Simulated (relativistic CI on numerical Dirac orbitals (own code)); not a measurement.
## Bk40+: q coefficients and field-shift factors

Calculated at this level of theory: Dirac-Coulomb-Breit CI, orbitals from a KLI potential per configuration, derivatives by finite differences, unscaled Slater integrals, QED left out (own radial code, finite nucleus).

CI space (outside the closed core [Ar] 3d10): 4s2 4p6 4d10 4f11, 4s2 4p6 4d9 4f12, 4s2 4p6 4d10 4f10 5s, 4s2 4p6 4d8 4f13, 4s2 4p6 4d10 4f9 5s2, 4s2 4p5 4d10 4f12, 4s 4p6 4d10 4f12, 4s2 4p4 4d10 4f13. Levels of other configurations are missing.

With x = (α/α₀)² − 1 an excitation energy changes as ω = ω₀ + qx; K = 2q/ω₀ is the relative enhancement. Terms are leading LS components, so labels can repeat. The field-shift factor is F = δν/δ⟨r²⟩ for the transition from the lowest level.

Lowest level 4s2 4p6 4d10 4f11 4I°_15/2.

```
                     Level  ω₀ (cm⁻¹)  q (cm⁻¹)  F (GHz/fm²)
 4s2 4p6 4d10 4f11 2G°_9/2      38204     -2814        0.766
4s2 4p6 4d10 4f11 2H°_11/2      52704      2215         1.85
 4s2 4p6 4d10 4f11 2P°_3/2      61600     -1211          1.7
 4s2 4p6 4d10 4f11 2D°_5/2     107204      7396         4.12
4s2 4p6 4d10 4f11 4I°_13/2     122095    122200         18.2
 4s2 4p6 4d10 4f11 2F°_7/2     131055     13550         5.74
 4s2 4p6 4d10 4f11 2H°_9/2     157323    123400         19.3
4s2 4p6 4d10 4f11 4G°_11/2     167724    122100         19.6
 4s2 4p6 4d10 4f11 4F°_7/2     171233    121000         19.5
 4s2 4p6 4d10 4f11 4S°_3/2     176458    123600         19.9
4s2 4p6 4d10 4f11 2K°_15/2     180391    113900         19.1
 4s2 4p6 4d10 4f11 4G°_9/2     193986    124700         20.6
 4s2 4p6 4d10 4f11 2D°_5/2     201999    116800           20
 4s2 4p6 4d10 4f11 2P°_1/2     210992    123200         20.9
4s2 4p6 4d10 4f11 2I°_13/2     218310    120700         21.1
4s2 4p6 4d10 4f11 2I°_11/2     226654    116800         20.8
 4s2 4p6 4d10 4f11 4D°_3/2     230923    126700         22.1
4s2 4p6 4d10 4f11 2L°_17/2     234458    114200         20.9
 4s2 4p6 4d10 4f11 4D°_7/2     234468    128100         22.3
 4s2 4p6 4d10 4f11 4G°_5/2     234945    128400         22.4
4s2 4p6 4d10 4f11 4I°_11/2     266201    238100         36.3
 4s2 4p6 4d10 4f11 2H°_9/2     269623    141600           25
 4s2 4p6 4d10 4f11 4I°_9/2     289615    231200         36.2
```

At this charge energies of transitions that change n are usually good to better than 1 %, and those within a shell (Δn = 0) to a few per cent. Terms inside the open d or f shell come out 10 to 20 % too wide with unscaled integrals.

(1) Which transition from the lowest level has the largest |K|?

Answers

(1) 4s2 4p6 4d10 4f11 4I°_13/2 at 122095 cm⁻¹, K = 2.
